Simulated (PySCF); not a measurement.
The vertical singlet excitations below were computed for one of the candidates. The calculation used TDDFT wB97X-D/def2-SVPD, vertical, gas phase, core orbitals frozen in the response (PySCF). Geometries: PBE0-D3(BJ)/def2-SVP, one conformer each.

```
state  E (eV)  λ (nm)       f
   S1    4.10   302.1  0.0007
   S2    5.26   235.6   0.680
   S3    5.71   217.2  0.0003
   S4    5.77   214.9  0.0046
   S5    6.07   204.4  0.0022
   S6    6.70   185.0  0.0065
```

Task: Which structure fits? All have the formula C7H9NO.
A. `C=C=C=CCNC(C)=O`
B. `c1c(ccnc1)COC`
C. `COc1cccc(N)c1`
D. `N#C[C@@H]1CC[C@H]2O[C@H]2C1`

Result: A. Its S1, at 4.10 eV, is the lowest among the candidates; the nearest of the others has S1 at 4.95 eV. S1 is HOMO-1→LUMO (67%), HOMO-3→LUMO (20%), HOMO-2→LUMO (10%). Löwdin shares by element: HOMO carbon 75% or more (atoms not listed hold the other 25%); LUMO carbon 82% or more (atoms not listed hold the other 18%). At the same level the other candidates give, for their lowest levels:
- `N#C[C@@H]1CC[C@H]2O[C@H]2C1`: 7.69 eV (f 0.000); 8.03 eV (f 0.002); 8.04 eV (f 0.004); 8.11 eV (f 0.016); 8.30 eV (f 0.002); T1 6.41 eV; HOMO -10.06, LUMO 2.00 eV
- `COc1cccc(N)c1`: 4.95 eV (f 0.040); 5.66 eV (f 0.023); 6.02 eV (f 0.009); 6.30 eV (f 0.337); 6.53 eV (f 0.411); HOMO -7.60, LUMO 1.77 eV
- `COCc1ccncc1`: 5.10 eV (f 0.004); 5.39 eV (f 0.000); 5.59 eV (f 0.029); 6.31 eV (f 0.004); 6.96 eV (f 0.309); T1 4.34 eV; HOMO -9.23, LUMO 1.01 eV

Conformer computed: `[CH2:1]=[C:2]=[C:3]=[CH:4][CH2:5][NH:6][C:7]([CH3:8])=[O:9]`: C3–C4–C5–N6 -119°, C4–C5–N6–C7 -112°, C5–N6–C7–C8 178°.
Triplets come from the Tamm–Dancoff approximation.

Cost: 4 timed runs behind this (TDDFT wB97X-D/def2-SVPD; inputs of 18 atoms) needed 77 s to 5.9 min of wall time each, on one thread (processor not recorded).
